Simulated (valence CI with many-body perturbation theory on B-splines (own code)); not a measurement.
The numbers below are computed, except where a source is named.
## Energy levels of U⁴¹⁺

Method: valence CI with perturbative core correlation (CI+MBPT): five valence electrons over a frozen Dirac-Fock core [Kr] 4d10, a basis of 7 s, 7 p, 7 d, 7 f, 4 g, 2 h functions for each j, with the one-electron correlation potential Σ1, the two-electron term Σ2, the three-electron term Σ3, Breit, model QED; selected CI, second order for the rest, scaled by the run's own slope (own B-spline code, finite nucleus).

The last digits are not significant, and no measured levels were compared; by estimate large intervals hold to a few tenths of a per cent, small ones and those within an open d or f shell to about a per cent. Core correlation moves these levels by up to 7600 cm⁻¹, and in measured spectra 5 to 20 % of such shifts remained as error; rates that hang on mixing are uncertain with them. Among the levels kept, up to 560 cm⁻¹ of a level comes from second order outside the variational space, and about a tenth of that is noise between levels of different J, which matters for small intervals. Only levels of the ground parity were solved; by the run's estimate the other parity begins above the list, which can be wrong where configurations are misplaced.

Levels 1 to 45 of 50, with energies above the lowest level, (4f5/2^5) J=5/2. "Leading %" is the weight of the configuration and term that name the level; weights of strongly mixed levels are sums over their largest components and can fall short, so below about 35 % the name and the second component can differ from the true leading terms, or belong to a minority configuration. In the jj column 3d3/2^4 stands for four electrons in 3d with j = 3/2.

```tsv
No.	Configuration	Term	J	E (eV)	Leading %	Leading jj	g	Second component
1	4f⁵	⁴G°	5/2	0.000	36	4f5/2^5 (91 %)	0.691	24 % 4f⁵ ⁶H°
2	4f⁵	⁶H°	7/2	9.863	49	4f5/2^4 4f7/2 (92 %)	0.945	34 % 4f⁵ ⁴G°
3	4f⁵	⁶H°	5/2	11.317	32	4f5/2^4 4f7/2 (87 %)	0.921	14 % 4f⁵ ⁴D°
4	4f⁵	⁶F°	3/2	12.090	38	4f5/2^4 4f7/2 (94 %)	0.855	35 % 4f⁵ ⁴F°
5	4f⁵	⁶F°	1/2	13.478	48	4f5/2^4 4f7/2 (86 %)	-0.200	32 % 4f⁵ ⁴D°
6	4f⁵	⁶H°	9/2	14.558	41	4f5/2^4 4f7/2 (75 %)	1.018	15 % 4f⁵ ⁴I°
7	4f⁵	²L°	15/2	15.022	26	4f5/2^4 4f7/2 (96 %)	0.999	22 % 4f⁵ ²K°
8	4f⁵	⁴I°	11/2	16.276	23	4f5/2^4 4f7/2 (82 %)	1.025	22 % 4f⁵ ⁶H°
9	4f⁵	⁴I°	13/2	16.971	22	4f5/2^4 4f7/2 (84 %)	1.016	19 % 4f⁵ ⁴L°
10	4f⁵	⁶F°	7/2	17.200	30	4f5/2^4 4f7/2 (66 %)	1.142	18 % 4f⁵ ⁴F°
11	4f⁵	⁶F°	9/2	19.747	18	4f5/2^4 4f7/2 (69 %)	1.148	17 % 4f⁵ ⁴G°
12	4f⁵	⁶F°	5/2	21.788	24	4f5/2^4 4f7/2 (61 %)	1.336	21 % 4f⁵ ⁴P°
13	4f⁵	⁴G°	11/2	22.526	29	4f5/2^4 4f7/2 (63 %)	1.180	18 % 4f⁵ ²H°
14	4f⁵	⁴I°	9/2	24.192	30	4f5/2^3 4f7/2^2 (81 %)	0.992	20 % 4f⁵ ⁶H°
15	4f⁵	⁶H°	5/2	24.411	24	4f5/2^3 4f7/2^2 (85 %)	0.912	23 % 4f⁵ ⁶F°
16	4f⁵	⁴P°	3/2	24.565	28	4f5/2^4 4f7/2 (75 %)	1.606	24 % 4f⁵ ⁶P°
17	4f⁵	⁴M°	15/2	25.211	34	4f5/2^3 4f7/2^2 (93 %)	1.074	30 % 4f⁵ ⁴I°
18	4f⁵	⁴F°	3/2	25.489	52	4f5/2^3 4f7/2^2 (89 %)	0.766	28 % 4f⁵ ⁶F°
19	4f⁵	⁶H°	11/2	25.538	35	4f5/2^3 4f7/2^2 (75 %)	1.026	34 % 4f⁵ ⁴K°
20	4f⁵	⁶H°	13/2	26.034	37	4f5/2^3 4f7/2^2 (81 %)	1.048	35 % 4f⁵ ⁴L°
21	4f⁵	²P°	1/2	26.521	58	4f5/2^3 4f7/2^2 (84 %)	0.276	35 % 4f⁵ ⁶F°
22	4f⁵	⁴H°	7/2	27.026	28	4f5/2^3 4f7/2^2 (72 %)	0.976	26 % 4f⁵ ²G°
23	4f⁵	⁴M°	17/2	27.272	55	4f5/2^3 4f7/2^2 (98 %)	1.015	19 % 4f⁵ ⁴L°
24	4f⁵	⁴G°	7/2	28.323	40	4f5/2^3 4f7/2^2 (83 %)	1.006	14 % 4f⁵ ⁶H°
25	4f⁵	⁶F°	9/2	29.395	30	4f5/2^3 4f7/2^2 (65 %)	1.055	25 % 4f⁵ ⁴I°
26	4f⁵	²D°	5/2	29.751	24	4f5/2^3 4f7/2^2 (62 %)	1.080	18 % 4f⁵ ²F°
27	4f⁵	⁴L°	15/2	29.823	51	4f5/2^3 4f7/2^2 (94 %)	1.001	23 % 4f⁵ ⁴K°
28	4f⁵	⁴H°	9/2	29.939	31	4f5/2^3 4f7/2^2 (89 %)	1.032	28 % 4f⁵ ⁴G°
29	4f⁵	⁴M°	19/2	30.173	36	4f5/2^3 4f7/2^2 (91 %)	1.035	32 % 4f⁵ ²N°
30	4f⁵	²N°	21/2	30.636	46	4f5/2^3 4f7/2^2 (96 %)	1.041	28 % 4f⁵ ²O°
31	4f⁵	⁴H°	11/2	30.778	25	4f5/2^3 4f7/2^2 (87 %)	1.065	22 % 4f⁵ ⁴I°
32	4f⁵	⁴P°	3/2	30.925	34	4f5/2^3 4f7/2^2 (79 %)	1.434	15 % 4f⁵ ²D°
33	4f⁵	²M°	17/2	31.103	48	4f5/2^3 4f7/2^2 (96 %)	1.003	28 % 4f⁵ ²L°
34	4f⁵	⁴K°	13/2	31.184	53	4f5/2^3 4f7/2^2 (92 %)	0.979	27 % 4f⁵ ²K°
35	4f⁵	⁴I°	13/2	31.605	32	4f5/2^3 4f7/2^2 (94 %)	1.048	29 % 4f⁵ ²K°
36	4f⁵	⁶P°	7/2	31.610	30	4f5/2^3 4f7/2^2 (53 %)	1.373	29 % 4f⁵ ⁴D°
37	4f⁵	⁴G°	5/2	32.185	37	4f5/2^3 4f7/2^2 (84 %)	0.858	37 % 4f⁵ ⁴F°
38	4f⁵	⁴F°	9/2	32.688	25	4f5/2^3 4f7/2^2 (87 %)	1.075	20 % 4f⁵ ²G°
39	4f⁵	²I°	11/2	32.798	26	4f5/2^3 4f7/2^2 (56 %)	1.060	24 % 4f⁵ ⁶F°
40	4f⁵	²K°	15/2	34.037	37	4f5/2^3 4f7/2^2 (86 %)	1.083	24 % 4f⁵ ⁴I°
41	4f⁵	⁴G°	5/2	34.170	36	4f5/2^3 4f7/2^2 (87 %)	1.152	29 % 4f⁵ ⁶P°
42	4f⁵	⁴G°	7/2	34.672	22	4f5/2^3 4f7/2^2 (71 %)	1.090	18 % 4f⁵ ⁴D°
43	4f⁵	²H°	11/2	35.157	44	4f5/2^3 4f7/2^2 (86 %)	1.022	19 % 4f⁵ ⁴I°
44	4f⁵	²D°	3/2	35.441	25	4f5/2^3 4f7/2^2 (91 %)	1.305	18 % 4f⁵ ²P°
45	4f⁵	⁴H°	7/2	35.583	18	4f5/2^3 4f7/2^2 (79 %)	1.063	18 % 4f⁵ ²G°
```

Where two levels of one J and parity lie close, their mixing, g and order are uncertain.

The ionisation energy to 4f⁴ ⁵I4 of the next ion comes out as 1914.9 eV (NIST: 1910 ± 100 eV (theoretical)). All 50 levels together are meant to be complete up to 37.721 eV.

Time and hardware: the run behind this took 9.8 min of wall time on one thread of Intel Xeon at 2.3 GHz. The host was shared with other jobs.
